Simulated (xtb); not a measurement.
F6Ga2, singlet, at a GFN2-xTB geometry (such geometries of metal compounds can be far from the true shape). Base run: xtb with GFN2-xTB.

Input for xtb:
```
$ xtb mol.xyz --gfn 2 --json

# file mol.xyz
8

Ga     1.49344087    -0.01219312     0.00487667
Ga    -1.49344087     0.01219312    -0.00487667
F      0.00997629     1.22366173     0.00435718
F      2.24652535    -0.02381665     1.54492966
F      2.25665567    -0.01294933    -1.53022501
F     -0.00997629    -1.22366173    -0.00435718
F     -2.25665567     0.01294933     1.53022501
F     -2.24652535     0.02381665    -1.54492966
```

The base run was repeated with changes; each row names its change, and settings that it needs were set with it.

| change | ΔE vs base (mEh) | HOMO-LUMO gap (eV) | SCF cycles |
|---|---|---|---|
| base | 0.000 | 5.22 | 10 |
| acc = 30 | 0.000 | 5.22 | 9 |
| acc = 0.1 | 0.000 | 5.22 | 12 |
| gbsa = thf | ? | 5.22 | 10 |
| etemp = 1000 | 0.000 | 5.22 | 10 |
| file = coord | 0.000 | 5.22 | 10 |

Q: Some entries are withheld; supply them.

A: 
- gbsa = thf, ΔE vs base (mEh): -2.083

ALPB and GBSA are two models with their own fitted parameters for each solvent, which aren't always the measured dielectric constant.
